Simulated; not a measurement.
Zr II, 39 electrons, occupied as [Kr] 4d2 5s1 (the NIST ground configuration). All-electron calculation, Dirac Kohn-Sham, Wu-Cohen GGA, spin-unpolarised, spherical densities, finite nucleus; open shells are shared between the two j in proportion to 2j + 1; Fermi nuclear charge, rms radius 4.2694 fm. Program: a radial shooting solver on a logarithmic mesh with Libxc functionals.

Normalised radial functions P(r) = r R(r) (large component), r in bohr:

```
   r/bohr * 4d5/2 (the largest magnitude, 0.707, reaches the edge; | marks zero)
 0.003969                             *
 0.004584                             *
 0.005294                             *
 0.006114                             *
 0.007061                             *
 0.008154                             *
 0.009417                             *
  0.01088                             *
  0.01256                             *
  0.01451                             *
  0.01675                             *
  0.01935                             *
  0.02234                             *
   0.0258                             *
   0.0298                             *
  0.03442                             *
  0.03975                             *
   0.0459                             |*
  0.05301                             |*
  0.06122                             |*
  0.07071                             | *
  0.08166                             |  *
  0.09431                             |  *
   0.1089                             |   *
   0.1258                             |     *
   0.1453                             |      *
   0.1678                             |       *
   0.1937                             |         *
   0.2238                             |          *
   0.2584                             |           *
   0.2984                             |           *
   0.3447                             |          *
    0.398                             |         *
   0.4597                             |      *
   0.5309                             |  *
   0.6131                           * |
   0.7081                      *      |
   0.8177                 *           |
   0.9444           *                 |
    1.091       *                     |
     1.26    *                        |
    1.455  *                          |
     1.68  *                          |
     1.94   *                         |
    2.241     *                       |
    2.588         *                   |
    2.989            *                |
    3.451                *            |
    3.986                   *         |
    4.603                      *      |
    5.316                         *   |
     6.14                           * |
    7.091                            *|
    8.189                            *|
    9.457                             *
    10.92                             *
```

4d5/2: eigenvalue -9.948 eV, 1 radial node at r = 0.583 bohr, <r> = 2.14 bohr, 90 % of the charge inside 3.46 bohr.

Run time: the run behind this took 0.09 s (wall time) on one thread (processor not recorded).
